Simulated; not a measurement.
The gradient vanishes at this geometry of C2H4OSi.

```xyz
8

O      1.7563    -0.9123     0.0519
C      0.5685    -0.2792     0.0222
C      0.0383     0.9210     0.3154
Si    -1.2137    -0.2466    -0.3288
H      2.4332    -0.2939     0.3958
H      0.3661     1.8852     0.7041
H     -1.7420    -0.1549    -1.7243
H     -2.2066    -0.9193     0.5638
```
Charge 0, spin multiplicity 1.

Q: Is this stationary point a minimum or a saddle point for PBE/def2-TZVP, restricted? Give the evidence from the Hessian.

A: Minimum. Modes (cm⁻¹): 327, 338, 477, 559, 629, 642, 648, 740, 758, 943, 980, 1073, 1316, 1610, 2152, 2161, 3125, 3584. Another start of this set ends 31.6 kcal/mol lower at this level (O=C=C[SiH3]; Cs).
